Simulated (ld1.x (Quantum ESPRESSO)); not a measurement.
**Building the RRKJ potential for Cr (Z = 24) (BP86, scalar-relativistic).**

Input for ld1.x (Quantum ESPRESSO) 7.5:

```
&input
   title='Cr', zed=24., rel=1, dft='BP', iswitch=3,
   config='[Ar] 3d5 4s0.5 4p0 4f-2',
   nld=4, rlderiv=3.10, eminld=-6.0, emaxld=5.0, deld=0.02
 /
 &inputp
   pseudotype=2, tm=.false., lloc=0,
   nlcc=.true.,
   file_pseudopw='Cr.UPF', file_wfcaegen='ae.wfc', file_wfcncgen='nc.wfc', file_beta='beta', file_chi='chi'
 /
4
3P  2  1   6.00   0.00  1.45  1.45  0.0
3D  3  2   5.00   0.00  1.30  1.30  0.0
4F  4  3  -2.00  -0.20  2.85  2.85  0.0
4S  1  0   0.50   0.00  2.70  2.70  0.0
 &test
   configts(1)='3p6 3d5 4s0.5 4p0'
 /
```

Command:

```bash
ld1.x < Cr.in > Cr.out
```

Resulting log (shortened: banner, matrices, multipoles, cross overlaps and the repeated all-electron block are left out):

```
Program LD1 v.7.5
     --------------------------- All-electron run ----------------------------

     Cr
     scalar relativistic calculation

     atomic number is 24.00
     dft =BP   lsd =0 sic =0 latt =0  beta=0.20 tr2=1.0E-14
     Exchange-correlation= BP
                           (   1   1   1   1   0   0   0)
     mesh =1183 r(mesh) =  99.18097 a.u. xmin = -7.00 dx = 0.01250
     1 Ry =  13.60569312 eV, c = 137.03599908

     n l     nl                  e(Ry)          e(Ha)          e(eV)
     1 0     1S 1( 2.00)      -432.6576      -216.3288     -5886.6061
     2 0     2S 1( 2.00)       -49.2994       -24.6497      -670.7525
     2 1     2P 1( 6.00)       -41.4733       -20.7366      -564.2725
     3 0     3S 1( 2.00)        -5.6891        -2.8446       -77.4045
     3 1     3P 1( 6.00)        -3.5928        -1.7964       -48.8828
     3 2     3D 1( 5.00)        -0.4686        -0.2343        -6.3755
     4 0     4S 1( 0.50)        -0.5188        -0.2594        -7.0581
     4 1     4P 1( 0.00)        -0.2546        -0.1273        -3.4644

     final scf error:  6.5E-15 reached in  30 iterations

     Etot =   -2101.628764 Ry,   -1050.814382 Ha,  -28594.116027 eV

     Ekin =    2122.893047 Ry,    1061.446523 Ha,   28883.431329 eV
     Encl =   -5008.805926 Ry,   -2504.402963 Ha,  -68148.276335 eV
     Eh   =     882.168331 Ry,     441.084166 Ha,   12002.511595 eV
     Exc  =     -97.884217 Ry,     -48.942108 Ha,   -1331.782616 eV

     normalization and overlap integrals

     s(1S/1S) =  1.000000  <r> =   0.0635  <r2> =    0.0054  r(max) =   0.0417
     s(2S/2S) =  1.000000  <r> =   0.2931  <r2> =    0.1015  r(max) =   0.2428
     s(2P/2P) =  1.000000  <r> =   0.2598  <r2> =    0.0831  r(max) =   0.1988
     s(3S/3S) =  1.000000  <r> =   0.9024  <r2> =    0.9414  r(max) =   0.7764
     s(3P/3P) =  1.000000  <r> =   0.9671  <r2> =    1.1063  r(max) =   0.7961
     s(3D/3D) =  1.000000  <r> =   1.4633  <r2> =    2.9884  r(max) =   0.8369
     s(4S/4S) =  1.000000  <r> =   3.2033  <r2> =   11.8130  r(max) =   2.6431
     s(4P/4P) =  1.000000  <r> =   4.2873  <r2> =   21.4628  r(max) =   3.4797

     ------------------------ End of All-electron run ------------------------

     --------------------- Generating NC pseudopotential ---------------------

      Generating local pot.: lloc=0, matching radius rcloc =   2.7000

      Computing core charge for nlcc:

       r > 0.46 : true rho core
       r < 0.46 : rho core = a sin(br)/r    a=  28.72  b=   5.63

      Integrated core pseudo-charge :   4.95

      Wfc   3P  rcut= 1.451  Estimated cut-off energy=       86.35 Ry
      This function has    0 nodes for 0 < r <    1.451

      Wfc   3D  rcut= 1.313  Estimated cut-off energy=      134.74 Ry
      This function has    0 nodes for 0 < r <    1.313

      Wfc   4F  rcut= 2.849  Estimated cut-off energy=       34.25 Ry
      This function has    0 nodes for 0 < r <    2.849

     ------------------- End of pseudopotential generation -------------------

     Computing logarithmic derivative in   3.09014
     Computing logarithmic derivative in   3.09014
     Computing the partial wave expansion
       no projector for channel:   0
     R is outside the sphere for l=    1 j= 0.00
     R is outside the sphere for l=    2 j= 0.00
     R is outside the sphere for l=    3 j= 0.00

     ---------------------- Testing the pseudopotential ----------------------

     Cr
     scalar relativistic calculation

     atomic number is 24.00   valence charge is 12.00
     dft =BP   lsd =0 sic =0 latt =0  beta=0.20 tr2=1.0E-14
     mesh =1183 r(mesh) =  99.18097 xmin = -7.00 dx = 0.01250

     n l     nl             e AE (Ry)        e PS (Ry)    De AE-PS (Ry)
     2 1     3P   1( 6.00)       -3.59282       -3.59282       -0.00000
     3 2     3D   1( 5.00)       -0.46859       -0.46859        0.00000
     1 0     4S   1( 0.50)       -0.51876       -0.51876        0.00000
     3 1     4P   1( 0.00)       -0.25463       -0.21433       -0.04030  !

     eps = 9.7E-16  iter = 10

     Etot =   -2101.628764 Ry,   -1050.814382 Ha,  -28594.116027 eV
     Etotps =  -130.845974 Ry,     -65.422987 Ha,   -1780.250175 eV

     Ekin =      76.983279 Ry,      38.491640 Ha,    1047.410870 eV
     Encl =    -167.911353 Ry,     -83.955676 Ha,   -2284.550335 eV
     Ehrt =      99.093823 Ry,      49.546912 Ha,    1348.240150 eV
     Ecxc =     -29.506510 Ry,     -14.753255 Ha,    -401.456517 eV
     (Ecc =     -10.996752 Ry,      -5.498376 Ha,    -149.618429 eV)
     Epseu=    -109.505214 Ry,     -54.752607 Ha,   -1489.894344 eV

     ---------------------- End of pseudopotential test ----------------------
```

Generation and configuration tests took about 1.7 s on one core of a shared server CPU.
